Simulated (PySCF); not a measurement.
All of these have the formula C6H7FO2. Method used: TDDFT PBE0/def2-SVPD, vertical, gas phase, core orbitals frozen in the response in PySCF 2.14.0, density-fitted response routines. Geometries: GFN2-xTB; one conformer of each isolated species. Triplets are in the Tamm–Dancoff approximation.

A. `COC1=C(F)CCC1=O`
B. `C=C/C(C(=O)O)=C(/C)F`
C. `FCOC1=CCC=CO1`
D. `O1C=CCC(=O)[C@H]1CF`

Lowest singlet levels (six at most, fewer where fewer were computed) with oscillator strengths:

1. 4.95 eV (f 0.007); 5.56 eV (f 0.009); 6.18 eV (f 0.006); 6.47 eV (f 0.000); 6.51 eV (f 0.003); 6.99 eV (f 0.004); T1 3.79 eV
2. 4.99 eV (f 0.183); 5.28 eV (f 0.004); 5.88 eV (f 0.472); 6.25 eV (f 0.002); 6.48 eV (f 0.000); 6.81 eV (f 0.011); T1 3.04 eV
3. 4.00 eV (f 0.001); 4.81 eV (f 0.001); 6.24 eV (f 0.059); 6.46 eV (f 0.037); 7.09 eV (f 0.029); 7.12 eV (f 0.015); T1 3.48 eV
4. 4.20 eV (f 0.000); 5.27 eV (f 0.152); 6.22 eV (f 0.009); 6.84 eV (f 0.011); 6.88 eV (f 0.007); 7.14 eV (f 0.000); T1 3.48 eV

Question: Match each spectrum to its molecule.

Answer: 1 = C, 2 = B, 3 = D, 4 = A.
- A: S1 at 4.20 eV, HOMO-1→LUMO (98%); Löwdin shares by element: HOMO carbon 42% or more, oxygen 25% or more, fluorine 8% (atoms not listed hold the other 25%); LUMO carbon 57% or more, oxygen 23% or more (atoms not listed hold the other 19%); HOMO -7.07 and LUMO -1.19 eV; point group Cs, 2 of its 6 listed states under f = 0.0005.
- B: S1 at 4.99 eV, HOMO→LUMO (75%), HOMO→LUMO+1 (23%); Löwdin shares by element: HOMO carbon 78% or more (atoms not listed hold the other 22%); LUMO carbon 62% or more (atoms not listed hold the other 38%); HOMO -6.86 and LUMO -1.32 eV.
- C: S1 at 4.95 eV, HOMO→LUMO (99%); Löwdin shares by element: HOMO carbon 43% or more, oxygen 24% (atoms not listed hold the other 33%); LUMO carbon 70% or more (atoms not listed hold the other 30%); HOMO -6.13 and LUMO 0.00 eV; point group Cs, 1 of its 6 listed states under f = 0.0005.
- D: S1 at 4.00 eV, HOMO→LUMO (73%), HOMO-1→LUMO (26%); Löwdin shares by element: HOMO carbon 45% or more, oxygen 33% (atoms not listed hold the other 22%); LUMO carbon 52% or more, oxygen 33% or more (atoms not listed hold the other 16%); HOMO -6.95 and LUMO -1.27 eV.
B and C have S1 within 0.04 eV of each other; their strongest listed levels stand at 5.88 eV (f 0.472) and 5.56 eV (f 0.009).

Time and hardware: 4 timed runs behind this (TDDFT PBE0/def2-SVPD; inputs of 16 atoms) needed 45 s to 1.7 min of wall time each, on one thread of Arm Neoverse N1 or Arm Neoverse V1. The hosts were shared, so the times are rough.
